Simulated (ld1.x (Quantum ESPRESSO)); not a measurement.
**Pseudopotential generation for cerium: TM, LDA (PZ), scalar-relativistic.**

* Element: Ce
* Generator: ld1.x (Quantum ESPRESSO) 7.5
* Type: norm-conserving Troullier–Martins (Kleinman–Bylander form)
* Functional: LDA (PZ)
* Relativity: scalar-relativistic
* Frozen core: [Kr] 4d10
* Valence charge: 12
* Reference configuration: 4f1 5s2 5p6 5d1 6s2 6p0
* Partial waves: 5s (bound): rc 2.65 bohr; 5p (bound): rc 2.70 bohr; 5d (bound): rc 3.05 bohr; 4f (bound): rc 0.80 bohr
* Local potential: all-electron potential smoothed inside 2.15 bohr (lloc = -2)
* Core correction: none

Occupied shells without a wave of their own: 6s. They enter only through the test configuration that unscreens the potential.

All-electron outer shells of the reference configuration (LDA (PZ), scalar-relativistic, ld1.x):

```
shell  level (eV)  outermost node (bohr)  outermost maximum (bohr)
   4p     -210.63                   0.33                      0.62
   4d     -110.44                   0.31                      0.66
   5s      -40.72                   0.75                      1.37
   5p      -23.30                   0.81                      1.53
   4f       -5.61                      –                      0.71
   6s       -3.89                   1.81                      3.68
   5d       -3.18                   0.92                      2.18
   6p       -1.41                   2.15                      4.90
```

Problem. Does the generator finish with these settings?

Solution. No. ld1.x (Quantum ESPRESSO) 7.5 stopped with "run_pseudo: Errors in PS-KS equation": the pseudo-atom solver did not find the valence states with the expected number of nodes, which is the usual sign of a ghost state.

The run behind this lasted 0.46 s of wall time on one thread (processor not recorded).
